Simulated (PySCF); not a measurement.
Job file and geometry (Å, from GFN2-xTB) of an NMR shielding run on SMILES [F][Ge@H]1[GeH2][CH2]N(C)[CH2]1, C3H10FGe2N, PySCF 2.14.0, density-fitted response routines, GIAO PBE0/pcSseg-1 NMR shielding, non-relativistic, gas phase; density fitting, a coarse starting grid and PySCF grid level 2 are the driver's defaults:

```
$ OMP_NUM_THREADS=1 python probes_run.py task.json out

{"job": {"kind": "nmr", "xc": "PBE0", "basis": "pcSseg-1"}, "charge": 0, "multiplicity": 1}
C     -0.842415    -1.446535    -0.806051
N     -0.443870    -0.988285     0.499440
C      0.994064    -0.852904     0.612088
Ge     1.717102     0.720501    -0.439559
Ge    -0.398265     1.811998    -0.158376
F     -0.365629     3.146841     1.020353
C     -1.137077     0.216470     0.875790
H     -0.622943    -0.703695    -1.598059
H     -1.913979    -1.643860    -0.808456
H     -0.315554    -2.370084    -1.042450
H      1.227873    -0.678979     1.667616
H      1.452240    -1.803036     0.333036
H      2.930807     1.296171     0.227146
H      2.120656     0.343076    -1.841661
H     -1.250668     2.482024    -1.235588
H     -2.209194     0.069006     0.748809
H     -0.950147     0.413319     1.936011
```

**Question.** Write the output of this run.

**Answer.** 
```
coarse grid: 65512 points
cycle   1  E = -4427.5059624388  dE = -6.841e-01  |g| = 1.344e+00  |ddm| = 3.876e+00
cycle   2  E = -4427.2643614190  dE =  2.416e-01  |g| = 1.760e+00  |ddm| = 1.909e+00
cycle   3  E = -4427.6455133161  dE = -3.812e-01  |g| = 3.308e-01  |ddm| = 1.466e+00
cycle   4  E = -4427.6617793827  dE = -1.627e-02  |g| = 8.272e-02  |ddm| = 2.591e-01
cycle   5  E = -4427.6624766643  dE = -6.973e-04  |g| = 1.535e-02  |ddm| = 6.572e-02
cycle   6  E = -4427.6625272166  dE = -5.055e-05  |g| = 7.444e-03  |ddm| = 2.588e-02
cycle   7  E = -4427.6625401276  dE = -1.291e-05  |g| = 1.433e-03  |ddm| = 8.108e-03
cycle   8  E = -4427.6625406012  dE = -4.736e-07  |g| = 4.197e-04  |ddm| = 1.676e-03
final grid: 136016 points
cycle   9  E = -4427.6624778043  dE = -1.340e-07  |g| = 6.261e-04  |ddm| = 2.851e-03
cycle  10  E = -4427.6624777096  dE =  9.461e-08  |g| = 9.464e-04  |ddm| = 1.231e-03
cycle  11  E = -4427.6624778760  dE = -1.664e-07  |g| = 7.015e-05  |ddm| = 7.934e-04
cycle  12  E = -4427.6624778770  dE = -9.486e-10  |g| = 1.491e-05  |ddm| = 7.870e-05
converged SCF energy = -4427.6624778770

GIAO shielding tensors (ppm)
atom      isotropic    diamagn.    paramagn.     s11        s22        s33       span
  0 C      137.933     249.417    -111.484    112.392    118.518    182.887     70.495
  1 N      223.786     323.793    -100.007    189.660    220.897    260.802     71.142
  2 C      135.913     247.862    -111.949     97.182    125.491    185.066     87.884
  3 Ge    1672.124    2757.136   -1085.012   1574.382   1674.398   1767.592    193.210
  4 Ge    1189.819    2754.780   -1564.962    942.177   1170.018   1457.261    515.084
  5 F      445.652     474.077     -28.425    387.458    457.387    492.112    104.654
  6 C      128.547     250.220    -121.673     90.487    124.872    170.281     79.795
  7 H       30.661      31.204      -0.542     25.421     29.912     36.651     11.230
  8 H       29.455      30.128      -0.672     25.162     25.942     37.263     12.101
  9 H       29.595      30.352      -0.758     25.206     25.903     37.675     12.468
 10 H       28.713      30.628      -1.915     21.695     27.579     36.864     15.169
 11 H       28.283      30.743      -2.460     21.786     27.681     35.381     13.595
 12 H       28.550      29.471      -0.921     21.488     22.532     41.630     20.143
 13 H       28.311      29.453      -1.142     21.036     22.630     41.267     20.231
 14 H       24.749      27.710      -2.961     17.544     21.419     35.282     17.738
 15 H       28.390      30.746      -2.355     22.916     27.521     34.733     11.817
 16 H       29.229      30.562      -1.333     23.173     27.423     37.090     13.917
```

Relativistic effects, spin–orbit coupling among them, are left out; they matter for Ge and for the light atoms bonded to it.

Size and cost of the density-fitted run: 217 basis functions, 78 s wall time on 1 thread of an Arm Neoverse N1, shared host; peak memory 1.1 GiB.
